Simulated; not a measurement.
PBE against CCSD(T) for Li(Me). Each level is taken at its own relaxed geometries (where no basis is named, def2-TZVP; correlated levels with the program's default frozen cores; DFT functionals carry a dispersion term only where D3 is named; B3LYP without a tag has the VWN-RPA local term).

The structure compared is the lowest at CCSD(T) among those that both levels reach and that pass the checks made (modes over 15 cm⁻¹, clear bonding, no singlet with degenerate open orbitals and, where defined, T1 under 0.022 for singlets or 0.03 for open shells and <S²> within 0.1 of the pure value). Its geometry at CCSD(T):

```xyz
5

Li    -1.2892    -0.7543    -1.0733
C      0.0958     0.0560     0.0797
H      0.6838    -0.6902     0.6363
H     -0.3200     0.7350     0.8404
H      0.8297     0.6536    -0.4832
```
Charge 0, spin multiplicity 1.

| quantity | B3LYP/6-31G* | HF/6-31G* | PBE | r2SCAN | r2SCANh | B3LYP (VWN5) | MP2 | CCSD(T) |
|---|---|---|---|---|---|---|---|---|
| mean C–H bond of the singlet (Å) | 1.102 | 1.093 | … | 1.100 | 1.098 | 1.098 | 1.097 | 1.101 |
| mean C–Li bond of the singlet (Å) | 1.979 | 2.001 | … | 1.969 | 1.966 | 1.971 | 1.978 | 1.976 |
| highest mode of the singlet (cm⁻¹) | 3047 | 3162 | … | 3031 | 3052 | 3023 | 3102 | 3030 |
| harmonic zero-point energy of the singlet (kcal/mol) | 21.18 | 22.28 | … | 20.71 | 20.86 | 20.78 | 21.20 | 20.90 |

### Question
Estimate the withheld PBE values from the levels shown.

### Answer

- mean C–H bond of the singlet (Å), PBE: 1.106
- mean C–Li bond of the singlet (Å), PBE: 1.974
- highest mode of the singlet (cm⁻¹), PBE: 2984
- harmonic zero-point energy of the singlet (kcal/mol), PBE: 20.34

PBE − CCSD(T): mean C–H bond of the singlet (Å) +0.004; mean C–Li bond of the singlet (Å) -0.002; highest mode of the singlet (cm⁻¹) -46; harmonic zero-point energy of the singlet (kcal/mol) -0.56.

Singlets are restricted at MP2, CCSD(T). Singlets are unrestricted at B3LYP/6-31G*, HF/6-31G*, PBE, r2SCAN, r2SCANh, B3LYP (VWN5). CCSD(T) started from a stationary point reached with r2SCANh/def2-TZVP; MP2 started from a stationary point reached with r2SCANh/def2-TZVP. Only some starts were tried; other isomers or loose complexes may lie lower. Multiplicity 3 is left out (a mode under 15 cm⁻¹ at CCSD(T)). Multiplicity 5 is left out (unconverged or unlike at the two levels, or too high above the lowest end found). Modes are matched by rank, not by symmetry. 

CCSD(T) is a level with limits of its own, so these are differences from it and not errors. Differences are taken before rounding.
MP2, CCSD(T): Frozen core orbitals: 1, fewer than the noble-gas cores hold.
Bonds are judged by distance (1.2 times the sum of covalent radii, 1.32 for bridging hydrogen, 1.5 where pieces are held stiffly; atoms across a flat four-ring of two O, N, S or halogen bridges, and doubly bridged s-block atoms, are not joined).
